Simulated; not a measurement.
Nb II, configuration [Kr] 4d4. All-electron calculation, Dirac Kohn-Sham, PBE, spin-unpolarised, spherical densities, point nucleus; open shells fill j = l - 1/2 first. Program: a radial shooting solver on a logarithmic mesh with Libxc functionals.

Normalised radial functions P(r) = r R(r) (large component), r in bohr:

| r | 3d3/2 |
|---|---|
| 0.002516 | 0.0000 |
| 0.003382 | 0.0001 |
| 0.004511 | 0.0002 |
| 0.006017 | 0.0004 |
| 0.008025 | 0.0009 |
| 0.0107 | 0.0019 |
| 0.01428 | 0.0041 |
| 0.01919 | 0.0092 |
| 0.0256 | 0.0195 |
| 0.03414 | 0.0408 |
| 0.04554 | 0.0826 |
| 0.06074 | 0.1605 |
| 0.08101 | 0.2958 |
| 0.108 | 0.5092 |
| 0.1453 | 0.8136 |
| 0.1937 | 1.1525 |
| 0.2584 | 1.4354 |
| 0.3447 | 1.5323 |
| 0.4597 | 1.3624 |
| 0.6131 | 0.9766 |
| 0.8243 | 0.5300 |
| 1.099 | 0.2128 |
| 1.466 | 0.0572 |
| 1.956 | 0.0093 |
| 2.609 | 0.0008 |
| 3.479 | 0.0000 |
| 4.678 | 0.0000 |
| 6.239 | 0.0000 |
| 8.321 | 0.0000 |
| 11.1 | 0.0000 |

3d3/2: eigenvalue -204.06 eV, 0 radial nodes, <r> = 0.431 bohr, 90 % of the charge inside 0.691 bohr.

Cost: the run behind this needed 0.13 s (wall time) on one thread (processor not recorded).
